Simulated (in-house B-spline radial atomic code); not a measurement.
Inner levels of curium as electrons are removed. A shift is the extra binding of the orbital against the neutral atom ([Rn] 5f7 6d1 7s2). Computed with a radial B-spline atomic code at the basis-set limit: non-relativistic Hartree-Fock, average of the configuration, point nuclei.

This level leaves out relativity, spin-orbit splitting included, which matters for heavy ions.

| ion | configuration | shift of 1s (eV) | radius of 1s (bohr) | Σ<r²> (bohr²) | change of density at nucleus (bohr⁻³) |
| --- | --- | --- | --- | --- | --- |
| Cm80+ | [Ne] 3s2 3p4 | 7288.27 | 0.015741 | 0.17856 | -851.38 |
| Cm81+ | [Ne] 3s2 3p3 | 7535.84 | 0.01574 | 0.15424 | -575.84 |
| Cm82+ | [Ne] 3s2 3p2 | 7785.15 | 0.015738 | 0.13026 | -297.65 |
| Cm83+ | [Ne] 3s2 3p1 | 8036.2 | 0.015737 | 0.1066 | -16.813 |
| Cm84+ | [Ne] 3s2 | 8288.99 | 0.015735 | 0.083257 | 266.67 |
| Cm85+ | [Ne] 3s1 | ? | ? | ? | ? |
| Cm86+ | [He] 2s2 2p6 | 8756.35 | 0.015734 | 0.031938 | -17317.8 |
| Cm87+ | [He] 2s2 2p5 | 9332.19 | 0.015727 | 0.028126 | -16583.1 |
| Cm88+ | [He] 2s2 2p4 | 9912.13 | 0.01572 | 0.024383 | -15841.4 |
| Cm89+ | [He] 2s2 2p3 | 10496.1 | 0.015713 | 0.020707 | -15092.9 |
| Cm90+ | [He] 2s2 2p2 | ? | ? | ? | ? |
| Cm91+ | [He] 2s2 2p1 | 11676.4 | 0.015698 | 0.01355 | -13575 |
| Cm92+ | [He] 2s2 | 12272.6 | 0.015691 | 0.010067 | -12805.7 |
| Cm93+ | [He] 2s1 | ? | ? | ? | ? |
| Cm94+ | 1s2 | 13296 | 0.015686 | 0.00065648 | -80109.4 |
| Cm95+ | 1s1 | 14924.1 | 0.015625 | 0.00032552 | -357823 |

(1) Fill in the row of Cm85+.

(2) Fill in the row of Cm90+.

(3) Fill in the row of Cm93+.

Results:

(1) shift of 1s (eV): 8521.98; radius of 1s (bohr): 0.015735; Σ<r²> (bohr²): 0.057451; change of density at nucleus (bohr⁻³): -8464.17.

(2) shift of 1s (eV): 11084.2; radius of 1s (bohr): 0.015706; Σ<r²> (bohr²): 0.017097; change of density at nucleus (bohr⁻³): -14337.4.

(3) shift of 1s (eV): 12783; radius of 1s (bohr): 0.01569; Σ<r²> (bohr²): 0.0053339; change of density at nucleus (bohr⁻³): -46238.1.

Cost: 17 timed runs behind this needed 0.01 to 0.15 s of wall time each (median 0.03 s), on one thread (processor not recorded).
